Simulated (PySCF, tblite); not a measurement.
Species: C7H11BSi.
Cartesian coordinates in Å at the GFN2-xTB level; atoms count from 1:
```
atom  x, y, z in Å
C1    -1.200   -2.240    0.519
C2    -2.205   -1.778   -0.213
C3    -2.233   -0.454   -0.829
C4    -3.277   -0.032   -1.557
C5    -1.111    0.388   -0.621
C6    -0.139    1.087   -0.426
B7     1.080    1.921   -0.165
C8     1.951    1.615    1.090
Si9    3.226    0.264    0.629
H10   -1.221   -3.224    0.957
H11   -0.320   -1.646    0.704
H12   -3.083   -2.386   -0.391
H13   -4.142   -0.655   -1.710
H14   -3.293    0.946   -2.007
H15    1.390    2.755   -0.932
H16    1.374    1.225    1.929
H17    2.512    2.479    1.446
H18    4.117    0.736   -0.434
H19    4.022   -0.035    1.825
H20    2.547   -0.955    0.182
```

Jobs on this species (20 atoms, 72 electrons) with PySCF (density fitting). Hardware: an Arm Neoverse V1 with one thread, no GPU, on a shared host. The host was shared with other jobs, so the times are rough.

```json
{"level and settings": "PBE0/pcSseg-1", "work": "shieldings, charges and field gradients", "basis functions": "215", "SCF cycles": "?", "wall time": "?"}
```

**Question.** Fill in the missing figures.

**Answer.** 
- PBE0/pcSseg-1; shieldings, charges and field gradients: 48 s, 14 SCF cycles
